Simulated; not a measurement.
C7H3NO5W⁺, that is W(CNMe)(CO)5 with one electron fewer. Charge 1, multiplicity 2. Geometry r2SCAN-D4/def2-SVP, that of the neutral singlet; atoms count from 1.

```xyz
17

W    -0.410    1.115    0.078
C     0.322   -0.877   -0.062
N     0.727   -1.980   -0.139
C     1.212   -3.297   -0.231
H     0.622   -3.965    0.415
H     2.266   -3.337    0.087
H     1.143   -3.656   -1.269
C    -1.116    3.039    0.213
O    -1.513    4.119    0.289
C    -0.001    1.114    2.106
O     0.226    1.113    3.235
C    -0.813    1.100   -1.951
O    -1.038    1.093   -3.080
C    -2.307    0.383    0.460
O    -3.363   -0.024    0.673
C     1.492    1.831   -0.305
O     2.551    2.230   -0.518
```

In the def2 sets W takes a core potential; there is no spin–orbit coupling.

Q: Estimate the Mulliken populations from the PBE0/def2-TZVP orbitals of the program.

A: 
```tsv
atom	charge (e)	spin (α − β)	d electrons
W1	0.48	0.88	4.44
C2	-0.26	-0.09	–
N3	0.09	0.10	–
C4	-0.28	-0.01	–
H5	0.20	0.00	–
H6	0.20	0.01	–
H7	0.20	0.01	–
C8	0.13	-0.07	–
O9	0.00	0.09	–
C10	0.07	-0.02	–
O11	-0.01	0.04	–
C12	0.07	-0.02	–
O13	-0.01	0.04	–
C14	0.07	-0.02	–
O15	-0.01	0.04	–
C16	0.07	-0.02	–
O17	-0.01	0.04	–
```
Mulliken values and Mayer orders depend strongly on the basis.

Q: Where does the spin sit?

A: Summed by element: W 0.88, C -0.24, N 0.10, H 0.02, O 0.24, of 1 unpaired in all. Largest on single atoms: W1 0.88, N3 0.10, O9 0.09.

Q: And the Mayer bond orders between bonded heavy atoms (over 0.3)?

A: W1–C2 0.61 (2.13 Å); W1–C8 0.95 (2.05 Å); W1–C10 0.88 (2.07 Å); W1–C12 0.88 (2.07 Å); W1–C14 0.88 (2.07 Å); W1–C16 0.88 (2.07 Å); C2–N3 2.56 (1.18 Å); N3–C4 0.91 (1.41 Å); C8–O9 2.38 (1.15 Å); C10–O11 2.38 (1.15 Å); C12–O13 2.38 (1.15 Å); C14–O15 2.38 (1.15 Å); C16–O17 2.38 (1.15 Å).
